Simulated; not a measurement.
Results of a calculation; reference values are marked as such.
The cobalt ion Co4+, 23 electrons, occupied as [Ar] 3d5.

Level of theory: scalar-relativistic Kohn-Sham, PBE, spin-unpolarised, spherical densities, finite nucleus; Fermi nuclear charge, rms radius 3.7875 fm (a radial shooting solver on a logarithmic mesh with Libxc functionals).

Energy parts (hartree):
| part | energy |
|---|---|
| total | -1388.83990 |
| kinetic | 1406.92956 |
| electron-nucleus | -3275.34270 |
| Hartree | 537.11909 |
| exchange-correlation | -57.54585 |

Orbitals (lengths in bohr, moments of r in powers of bohr; r(max) is where P^2 peaks):
| orbital | occ. | eigenvalue (hartree) | <r^4> | r(max) | <r> | <r^2> |
|---|---|---|---|---|---|---|
| 1s | 2 | -281.3360 | 0.00004640 | 0.03678 | 0.05619 | 0.004247 |
| 2s | 2 | -35.36734 | 0.01034 | 0.2131 | 0.2554 | 0.07702 |
| 2p | 6 | -30.62194 | 0.007834 | 0.1720 | 0.2250 | 0.06215 |
| 3s | 2 | -5.97695 | 0.7031 | 0.6644 | 0.7602 | 0.6646 |
| 3p | 6 | -4.60706 | 0.9125 | 0.6715 | 0.7916 | 0.7337 |
| 3d | 5 | -2.42382 | 1.942 | 0.6400 | 0.8786 | 0.9562 |

The highest occupied level is 3d at -65.955 eV. For comparison, the ionisation energy in NIST's Atomic Spectra Database is 79.5 eV (semi-empirical). In exact Kohn-Sham theory the highest level is minus the ionisation energy, but local and semilocal functionals leave it too shallow, through self-interaction and a potential that decays too fast; potentials with the right tail come closer. Summed over all electrons, <r^2> = 11.05 bohr^2, which gives a Langevin (diamagnetic) susceptibility term of -8.75 x 10^-6 cm^3/mol. The electron density at the nucleus is 1.737e+04 e/bohr^3 (large components only). The density falls to 0.001 e/bohr^3 at r = 2.49 bohr.

Beside tabulated values, note that spin-unpolarised runs miss the spin-polarisation part of the exchange energy of open shells.

Time and hardware: the calculation behind this needed 0.08 s of wall time on one thread (processor not recorded).
